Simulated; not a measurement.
Be IV, 1 electrons, occupied as 1s1 (the NIST ground configuration). Calculated with a radial shooting solver on a logarithmic mesh with Libxc functionals: Dirac Kohn-Sham, relativistic LDA (MacDonald-Vosko exchange, VWN5 correlation), spin-unpolarised, spherical densities, finite nucleus; Fermi nuclear charge, rms radius 2.519 fm.

Unscreened Slater integrals over Kohn-Sham orbitals (cm^-1). Large and small components are both included. Empty in this configuration: 2s1/2.

| integral | value |
|---|---|
| F0(1s1/2,1s1/2) | 533620 |
| F0(1s1/2,2s1/2) | 166800 |
| G0(1s1/2,2s1/2) | 16257 |
| F0(2s1/2,2s1/2) | 119040 |

Cost: the calculation behind this took 0.02 s of wall time on one thread (processor not recorded).
